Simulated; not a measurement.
Polarisabilities and homonuclear dispersion coefficients (atomic units). Method: non-relativistic Kohn-Sham, exchange-only LDA, spin-unpolarised, spherical densities, point nucleus; computed with a radial shooting solver on a logarithmic mesh with Libxc functionals. Response by self-consistent Sternheimer equations with the Hartree and adiabatic exchange-only LDA kernel. For heavy and open-shell atoms this level of theory can miss by tens of per cent. "Uncoupled" leaves out the induced potential. Quadrupole and octupole values are given only where no p, d or f shell is open. The Sternheimer factor gamma scales a distant field gradient at the nucleus by 1 - gamma.

| species | configuration | alpha1 (bohr^3) | alpha1, uncoupled | alpha2 (bohr^5) | alpha3 (bohr^7) | C6 | C8 | Sternheimer gamma | recommended alpha1 |
|---|---|---|---|---|---|---|---|---|---|
| Ti3+ | [Ar] 3d1 | 2.391 | 3.425 | - | - | 6.223 | - | - | - |
| Ga+ | [Ar] 3d10 4s2 | 18.25 | 33.18 | 87.39 | 775.5 | 93.44 | 2641 | -7.13 | - |
| Tc+ | [Kr] 4d5 5s1 | 39.22 | 67.23 | - | - | 293.8 | - | - | - |
| Al | [Ne] 3s2 3p1 | 87.01 | 124.0 | - | - | 793.4 | - | - | 57.8 +/- 1 |
| Ca3+ | [Ne] 3s2 3p5 | 2.582 | 4.180 | - | - | 7.000 | - | - | - |
| Te+ | [Kr] 4d10 5s2 5p3 | 24.83 | 42.23 | - | - | 216.2 | - | - | - |

Recommended values: Schwerdtfeger and Nagle, table of static dipole polarisabilities (2023 update), measured or computed.

Beside tabulated values, note that relativity, absent from the non-relativistic runs, is large for the heavy elements, and spin-unpolarised runs miss the spin-polarisation part of the exchange energy of open shells.

Cost: 6 timed runs behind this took 0.28 to 0.94 s of wall time each (median 0.57 s), on one thread (processor not recorded).
